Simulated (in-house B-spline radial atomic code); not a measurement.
Orbital energies and mean radii along the 105-electron series, configuration [Rn] 5f14 6d5. The effective charge is n√(-2ε), a non-relativistic measure. Computed with a B-spline radial code for spherical atoms: Dirac-Hartree-Fock, average of the configuration, finite nuclei.

For ions that NIST doesn't list, the configuration is carried over from the isoelectronic series.

```tsv
ion	Z	energy of 6d5/2 (Eh)	mean radius of 6d5/2 (bohr)	energy of 5f7/2 (Eh)	mean radius of 5f7/2 (bohr)	energy of 5d5/2 (Eh)	mean radius of 5d5/2 (bohr)	effective charge of 6d5/2
Mt4+	109	-1.8575	1.7347	-3.8559	0.78112	-10.831	0.63877	11.565
Ds5+	110	-2.4161	1.6301	-4.7257	0.75639	-11.916	0.62698	13.189
Rg6+	111	-3.0169	1.5436	-5.6527	0.73365	-13.06	0.61557	14.738
Cn7+	112	-3.6575	1.47	-6.6339	0.71262	-14.26	0.60453	16.228
Fl9+	114	-5.051	1.3497	-8.7496	0.67485	-16.815	0.58351	19.07
Mc10+	115	?	?	?	?	?	?	?
Lv11+	116	?	?	?	?	?	?	?
Ts12+	117	-7.4061	1.2123	-12.284	0.62666	-21.019	0.55445	23.092
Og13+	118	-8.2587	1.1743	-13.555	0.6124	-22.514	0.54537	24.385
```

Problem. Fill in the row of Mc10+.

Solution. energy of 6d5/2 (Eh): -5.8016; mean radius of 6d5/2 (bohr): 1.2993; energy of 5f7/2 (Eh): -9.8809; mean radius of 5f7/2 (bohr): 0.65779; energy of 5d5/2 (Eh): -18.168; mean radius of 5d5/2 (bohr): 0.5735; effective charge of 6d5/2: 20.438.

Problem. Fill in the row of Lv11+.

Solution. energy of 6d5/2 (Eh): -6.5869; mean radius of 6d5/2 (bohr): 1.2537; energy of 5f7/2 (Eh): -11.06; mean radius of 5f7/2 (bohr): 0.64176; energy of 5d5/2 (Eh): -19.57; mean radius of 5d5/2 (bohr): 0.56382; effective charge of 6d5/2: 21.777.

Problem. How does the screening of 6d5/2 change?

Solution. Z less the effective charge goes from 97.44 at Z = 109 to 93.61 at Z = 118.

Cost: 9 timed runs behind this took 1.3 to 2.1 s of wall time each (median 1.9 s), on one thread (processor not recorded).
